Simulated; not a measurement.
The astatine ion At29+, 56 electrons, occupied as [Kr] 4d10 4f10. Method: scalar-relativistic Kohn-Sham, PBE, spin-unpolarised, spherical densities, point nucleus; computed with a radial shooting solver on a logarithmic mesh with Libxc functionals.

Normalised radial functions P(r) = r R(r), r in bohr:

```
   r/bohr * 5p (the largest magnitude, 1.45, reaches the edge; | marks zero)
0.0005925                             *
0.0007715                             *
0.0009966                             *
 0.001298                             *
  0.00169                             *
 0.002183                             *
 0.002842                             *
 0.003701                             |*
 0.004781                             |*
 0.006225                             | *
 0.008106                             | *
  0.01047                             |  *
  0.01363                             |    *
  0.01775                             |     *
  0.02293                             |       *
  0.02986                             |        *
  0.03889                             |       *
  0.05023                             |    *
  0.06541                             *
  0.08517                      *      |
     0.11                  *          |
   0.1433                   *         |
   0.1865                             *
    0.241                             |           *
   0.3138                             |                *
   0.4086                             |    *
   0.5278              *              |
   0.6872  *                          |
   0.8948       *                     |
    1.156                    *        |
    1.505                           * |
     1.96                             *
```

5p (empty): eigenvalue -814.73 eV, 3 radial nodes at r = 0.0659, 0.188, 0.437 bohr, <r> = 0.722 bohr, 90 % of the charge inside 1.01 bohr.

Time and hardware: the calculation behind this took 0.14 s (wall time) on one thread (processor not recorded).
